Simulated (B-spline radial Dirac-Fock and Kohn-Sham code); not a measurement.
**Magnetic form factor of the 4f shell of Bk³⁹⁺**

System: the Bk³⁹⁺ ion, 1s2 2s2 2p6 3s2 3p6 3d10 4s2 4p6 4d10 4f12.

Model: Dirac-Fock orbitals of the configuration average with a finite nucleus. Program: an atomic code on a B-spline grid. ⟨j_K⟩ is the integral of the 4f radial density with the spherical Bessel function j_K(4πsr), s = sin θ/λ.

Hund's rules give S = 1, L = 5, J = 6 for 4f12, so g = 1.167, and the dipole approximation is F = ⟨j0⟩ + C₂⟨j2⟩ with C₂ = (2 − g)/g = 0.714.

| s (Å⁻¹) | ⟨j0⟩ | ⟨j2⟩ | ⟨j4⟩ | ⟨j6⟩ | F (dipole) |
| --- | --- | --- | --- | --- | --- |
| 0 | 1.0000 | 0.0000 | 0.0000 | 0.0000 | 1.0000 |
| 0.1 | 0.9924 | 0.0031 | 0.0000 | 0.0000 | 0.9945 |
| 0.12 | 0.9890 | 0.0044 | 0.0000 | 0.0000 | 0.9921 |
| 0.14 | 0.9851 | 0.0059 | 0.0000 | 0.0000 | 0.9893 |
| 0.18 | 0.9755 | 0.0098 | 0.0000 | 0.0000 | 0.9824 |
| 0.21 | 0.9667 | 0.0132 | 0.0001 | 0.0000 | 0.9762 |
| 0.26 | 0.9495 | 0.0200 | 0.0002 | 0.0000 | 0.9637 |
| 0.32 | 0.9244 | 0.0297 | 0.0004 | 0.0000 | 0.9457 |
| 0.39 | 0.8898 | 0.0430 | 0.0008 | 0.0000 | 0.9205 |
| 0.48 | 0.8377 | 0.0625 | 0.0017 | 0.0000 | 0.8824 |
| 0.58 | 0.7720 | 0.0863 | 0.0035 | 0.0001 | 0.8336 |
| 0.71 | 0.6778 | 0.1186 | 0.0072 | 0.0003 | 0.7626 |
| 0.87 | 0.5562 | 0.1566 | 0.0144 | 0.0008 | 0.6680 |
| 1.07 | 0.4079 | 0.1954 | 0.0275 | 0.0024 | 0.5475 |
| 1.3 | 0.2585 | 0.2221 | 0.0469 | 0.0061 | 0.4172 |
| 1.59 | 0.1169 | 0.2266 | 0.0735 | 0.0141 | 0.2788 |

Radial moments of the shell: ⟨r²⟩ = 0.1040, ⟨r⁴⟩ = 0.01768, ⟨r⁶⟩ = 0.004479 in powers of bohr.

Values without a named source are computed, but for edge energies of neutral atoms, which are taken from tables.
